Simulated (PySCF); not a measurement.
Match the calculated data to a structure.

All candidates are C4H12BP.

| technique | computed result |
| --- | --- |
| UV, first state | lowest singlet excitation: 4.37 eV (284 nm, f = 0.112) [TDDFT B3LYP/def2-SVPD] |
| Polarisability | 95.4 au [B3LYP/def2-SVPD] |
| Dipole | 1.28 D [B3LYP/def2-SVPD] |
| Valence photoelectron | vertical ionisation energy: 7.97 eV [ΔSCF B3LYP/def2-SVPD] |
| Rotational structure | rotational constants A, B, C: 3.353, 2.128, 1.429 GHz [PBE0-D3(BJ)/def2-SVP] |
| 13C NMR | chemical shifts (computed TMS as zero) by class: 12.4 (2 C), 7.7 (2 C) ppm [GIAO KT2/pcSseg-1] |

Gas-phase values; electronic properties from PySCF, density fitting. Levels stand in brackets. One conformer (not necessarily the lowest) at the PBE0-D3(BJ)/def2-SVP geometry, without solvent, vibrations or thermal averaging. Each NMR value is the plain mean over a class of atoms that symmetry, rotation or inversion makes alike.

**Question.** Which candidate is it?
A. `CB(P)C(C)C`
B. `CC(C)(C)BP`
C. `CB(C)P(C)C`
D. `CCCB(C)P`
E. `[PH3+][BH2-]C1CCC1`

**Answer.** C. It is `CB(C)P(C)C`. Numbering: `[CH3:1][B:2]([CH3:3])[P:4]([CH3:5])[CH3:6]`. 4 carbons fall into 2 classes; from least to most shielded: sp3 carbon bound to boron [C1/C3] (12.4 ppm, 2 C), sp3 carbon bound to phosphorus [C5/C6] (7.7 ppm, 2 C). S1 is mainly HOMO→LUMO (weight 0.96); the largest Löwdin shares of the orbital it empties are 0.54 on the three-coordinate phosphorus, 0.15 on the three-coordinate boron and 0.09 on each of 2 atoms of one kind (sp3 carbon bound to phosphorus), of the orbital it fills 0.36 on the three-coordinate boron, 0.20 on the three-coordinate phosphorus, 0.10 on an sp3 carbon bound to boron and 0.09 on an sp3 carbon bound to boron. By its constants the optimised geometry is an asymmetric top.

The others, at the same levels:
- `CCCB(C)P` fails: it has 4 carbon classes against 2; its computed 13C shifts are 38.5 (1 C), 23.2 (1 C), 19.5 (1 C), 13.9 (1 C) ppm, rotational constant A is 5.009 GHz (against 3.353 GHz) and smallest rotational constant is 0.996 GHz (against 1.429 GHz).
- `CC(C)(C)BP` fails: its computed 13C shifts are 33.7 (1 C), 27.8 (3 C) ppm, rotational constant A is 4.299 GHz (against 3.353 GHz) and smallest rotational constant is 1.515 GHz (against 1.429 GHz).
- `CB(P)C(C)C` fails: it has 3 carbon classes against 2; its computed 13C shifts are 33.1 (1 C), 19.8 (2 C), 17.5 (1 C) ppm, rotational constant A is 3.030 GHz (against 3.353 GHz) and smallest rotational constant is 1.492 GHz (against 1.429 GHz).
- `[PH3+][BH2-]C1CCC1` fails: it has 3 carbon classes against 2; its computed 13C shifts are 31.8 (2 C), 25.1 (1 C), 22.0 (1 C) ppm, rotational constant A is 6.773 GHz (against 3.353 GHz) and smallest rotational constant is 1.224 GHz (against 1.429 GHz).

Each candidate is one conformer, not necessarily the lowest. Dipoles, sizes and rotational constants follow the conformer. The torsions of the flexible species, by atom-mapped SMILES:
- `[CH3:1][B:2]([CH3:3])[P:4]([CH3:5])[CH3:6]`: C1–B2–P4–C5 150°
- `[CH3:1][CH2:2][CH2:3][B:4]([CH3:5])[PH2:6]`: C1–C2–C3–B4 -176°, C2–C3–B4–C5 20°, H–P6–B4–C3 -138°, H–P6–B4–C3 -38°
- `[CH3:1][C:2]([CH3:3])([CH3:4])[BH:5][PH2:6]`: C1–C2–B5–P6 18°, H–P6–B5–C2 -48°, H–P6–B5–C2 -151°
- `[CH3:1][B:2]([PH2:3])[CH:4]([CH3:5])[CH3:6]`: C1–B2–C4–C5 147°, H–P3–B2–C1 46°, H–P3–B2–C1 147°
- `[PH3+:1][BH2-:2][CH:3]1[CH2:4][CH2:5][CH2:6]1`: P1–B2–C3–C4 -70°

Wall time of the runs with 18 atoms in the input: KT2/pcSseg-1 NMR shielding (5 runs), 25 to 52 s each; TDDFT B3LYP/def2-SVPD, 67 s; PBE0-D3(BJ)/def2-SVP geometry optimisation (5 runs), 66 s to 2.8 min each. They ran on one thread of various Arm Neoverse processors. Each time covers all that its run computed. The hosts were shared with other jobs.
